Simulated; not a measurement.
A set of 12 reactions (ligand exchange), with CCSD(T)/CBS values in kJ/mol:

```json
{"reaction": "`O[SiH](F)C[SiH3]` + `[OH][Ga]([OH])[OH]` → `[OH][Ga]([OH])[O][SiH3]` + `C[SiH](O)F`", "ΔE": "-96.8"}
{"reaction": "`[OH][Al]1[CH2][NH]1` + HCl → `[Cl][Al]1[CH2][NH]1` + H₂O", "ΔE": "-32.5"}
{"reaction": "`[OH][Ge][SH]` + CH₃SH → `C[S][Ge][SH]` + H₂O", "ΔE": "-22.2"}
{"reaction": "`C[S][GaH2]` + `O[Si](O)(O)O` → `O[Si](O)(O)[O][GaH2]` + CH₃SH", "ΔE": "4.5"}
{"reaction": "`NC(=O)[SiH2]CCl` + H₂Se → `ClC[SiH2][SeH]` + `NC=O`", "ΔE": "-80.8"}
{"reaction": "`O[SiH2]/C=C\\[SiH](O)O` + `N[SiH](Cl)Cl` → `O[SiH](O)N[SiH](Cl)Cl` + `C=C[SiH2]O`", "ΔE": "-74.6"}
{"reaction": "`SB(Cl)Cl` + `CCO` → `CCOB(Cl)Cl` + H₂S", "ΔE": "-70.6"}
{"reaction": "`[NH2][GaH][Br]` + `O[SiH3]` → `[SiH3][O][GaH][Br]` + NH₃", "ΔE": "-30.3"}
{"reaction": "`[NH2][Zn][CH2]C=O` + `OCF` → `[NH2][Zn][O]CF` + `CC=O`", "ΔE": "-51.7"}
{"reaction": "`BC=S` + `[NH2][AlH2]` → `B[NH][AlH2]` + `C=S`", "ΔE": "-98.6"}
{"reaction": "`F[SiH2][NH][AlH2]` + HCl → `[AlH2][NH][SiH2]Cl` + H–F", "ΔE": "41.0"}
{"reaction": "`[SiH3][SiH2][SiH2][GeH3]` + `C[CH](O)[GaH2]` → `C[CH]([GaH2])O[SiH2][GeH3]` + `[SiH3][SiH3]`", "ΔE": "-68.8"}
```

Gas-phase electronic energies from the program, PBE0-D4/def2-TZVP geometries. CBS: MP2 limit from def2 TZ/QZ plus the TZ coupled-cluster correction, frozen cores. This one scheme is used for every species. DFT in def2-TZVPP. B3LYP here is the variant with VWN-RPA as its local correlation; programs differ in this. For Br, Ga, Ge, Se outer-core shells are correlated without core-valence functions, which leaves a few kJ/mol of doubt a bond. Scalar relativity is left out up to krypton. One conformer a species, not always the lowest. Close contacts that the SMILES don't draw, and that count in the energies: Ga···O 2.20 Å in `O[Si](O)(O)[O][GaH2]`; S···B 2.17 Å in `BC=S`; Ga···O 2.32 Å in `C[CH](O)[GaH2]`; O···Ga 2.40 Å in `C[CH]([GaH2])O[SiH2][GeH3]`.

(1) Give the mean, mean absolute and largest difference (level minus CCSD(T)/CBS, kJ/mol) for: r2SCAN-D4, B3LYP-D4, ωB97M-V, PBE, r2SCAN, B3LYP, HF/def2-TZVPP, MP2/def2-TZVPP, SCS-MP2/def2-TZVPP, CCSD(T)/def2-TZVPP, HF/def2-QZVPP, SCS-MP2/def2-QZVPP, MP2/CBS(def2), CCSD/CBS(def2). (An estimate is asked.)

The largest T1 diagnostic in the set is 0.021, for `BC=S` (customary mark 0.02).

CCSD(T)/CBS is a level of theory with its own doubt, and the functionals carry their triple-zeta basis error, so these figures describe this set and don't rank the functionals.

Answers

(1) The calculation gave: 
| level | mean | mean absolute | largest |
| --- | --- | --- | --- |
| r2SCAN-D4 | 3.8 | 4.1 | 17.4 |
| B3LYP-D4 | 1.3 | 4.0 | 5.7 |
| ωB97M-V | 1.6 | 3.2 | 11.0 |
| PBE | 10.2 | 10.6 | 26.8 |
| r2SCAN | 4.2 | 4.4 | 17.4 |
| B3LYP | 3.4 | 4.8 | 14.3 |
| HF/def2-TZVPP | -8.7 | 15.1 | -32.2 |
| MP2/def2-TZVPP | -0.8 | 3.0 | 6.8 |
| SCS-MP2/def2-TZVPP | -2.3 | 5.6 | -12.0 |
| CCSD(T)/def2-TZVPP | -0.1 | 3.2 | -7.7 |
| HF/def2-QZVPP | -9.3 | 16.1 | -32.3 |
| SCS-MP2/def2-QZVPP | -2.5 | 4.6 | -12.1 |
| MP2/CBS(def2) | -0.8 | 3.6 | -7.3 |
| CCSD/CBS(def2) | -1.2 | 2.6 | -6.3 |

Wall times of runs on species here (2 to 17 atoms): PBE0-D4/def2-TZVPP single point (45 runs), 0.15 to 39 s each on 2 to 8 threads, plus one NVIDIA H100 GPU for 5 of the runs; B3LYP-D4/def2-TZVPP single point (45 runs), 0.25 to 35 s each on 2 to 8 threads, plus one NVIDIA H100 GPU for 5 of the runs; CCSD(T)/def2-TZVPP single point (43 runs), 0.25 s to 4.8 min each on 2 to 8 threads, plus one NVIDIA H100 GPU for 13 of the runs; wB97M-V/def2-TZVPP single point (45 runs), 0.55 to 67 s each on 2 to 8 threads, plus one NVIDIA H100 GPU for 5 of the runs; MP2/def2-QZVPP single point (27 runs), 3.8 to 66 s each on 2 to 8 threads, plus one NVIDIA H100 GPU for 8 of the runs; PBE0-D4/def2-TZVP vibrational analysis (34 runs), 0.8 s to 4.1 min each on 2 to 8 threads, plus one NVIDIA H100 GPU for 3 of the runs. They ran on various AMD EPYC, Arm Neoverse and Intel Xeon processors (where recorded). Some hosts and some GPUs were shared, so the times are rough. The program was a development build.
